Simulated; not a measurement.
Q: The mean radii <r> (bohr) of the occupied orbitals of an atom or ion are listed with their occupations. Method: non-relativistic Kohn-Sham, LDA (Slater exchange, Perdew-Wang correlation), spin-unpolarised, spherical densities, point nucleus; computed with a radial shooting solver on a logarithmic mesh with Libxc functionals.

orbital  occ.      <r>
1s          2  0.01627
2s          2  0.06804
2p          6  0.05735
3s          2   0.1692
3p          6   0.1604
3d         10   0.1389
4s          2   0.3594
4p          6   0.3583
4d         10   0.3533
4f         14   0.3373
5s          2   0.7051
5p          6   0.7244
5d          4   0.7673

Name the element and its charge.

A: Z = 93, neptunium, charge +21: Np21+ in [Xe] 4f14 5d4. The 1s radius gives Z: for a bare nucleus <r> = 1.5/Z, 0.01613 bohr for Z = 93, and screening makes it slightly larger (0.01627 here). The occupations add up to 72, and the charge is Z minus that.

Timing: the calculation behind this took 0.09 s of wall time on one thread (processor not recorded).
